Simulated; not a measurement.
All-electron atom: Th LXXVII in [Ne] 3s2 3p2. All-electron calculation, Dirac Kohn-Sham, BLYP, spin-unpolarised, spherical densities, finite nucleus; open shells fill j = l - 1/2 first; Fermi nuclear charge, rms radius 5.7848 fm. Program: a radial shooting solver on a logarithmic mesh with Libxc functionals.

Unscreened Slater integrals over Kohn-Sham orbitals (cm^-1). Large and small components are both included. Empty in this configuration: 3p3/2.

\begin{tabular}{lr}
integral & value \\ \hline
F0(3p1/2,3p1/2) & 1501600 \\
F0(3p1/2,3s1/2) & 1440400 \\
G1(3p1/2,3s1/2) & 872570 \\
F0(3p1/2,2p3/2) & 1945900 \\
G2(3p1/2,2p3/2) & 218070 \\
F0(3p1/2,2p1/2) & 2033700 \\
G0(3p1/2,2p1/2) & 250120 \\
F0(3p1/2,3p3/2) & 1416800 \\
G2(3p1/2,3p3/2) & 656240 \\
F0(3s1/2,3s1/2) & 1392700 \\
F0(3s1/2,2p3/2) & 1809900 \\
G1(3s1/2,2p3/2) & 189680 \\
F0(3s1/2,2p1/2) & 1876200 \\
G1(3s1/2,2p1/2) & 194490 \\
F0(3s1/2,3p3/2) & 1368600 \\
G1(3s1/2,3p3/2) & 876440 \\
F0(2p3/2,2p3/2) & 3534400 \\
F2(2p3/2,2p3/2) & 1679900 \\
F0(2p3/2,2p1/2) & 3846800 \\
G2(2p3/2,2p1/2) & 1597700 \\
F0(2p3/2,3p3/2) & 1784700 \\
F2(2p3/2,3p3/2) & 480150 \\
G0(2p3/2,3p3/2) & 195060 \\
G2(2p3/2,3p3/2) & 214060 \\
F0(2p1/2,2p1/2) & 4294700 \\
F0(2p1/2,3p3/2) & 1852400 \\
G2(2p1/2,3p3/2) & 207130 \\
F0(3p3/2,3p3/2) & 1349300 \\
F2(3p3/2,3p3/2) & 665180 \\
\end{tabular}

Run time: the calculation behind this needed 0.05 s of wall time on one thread (processor not recorded).
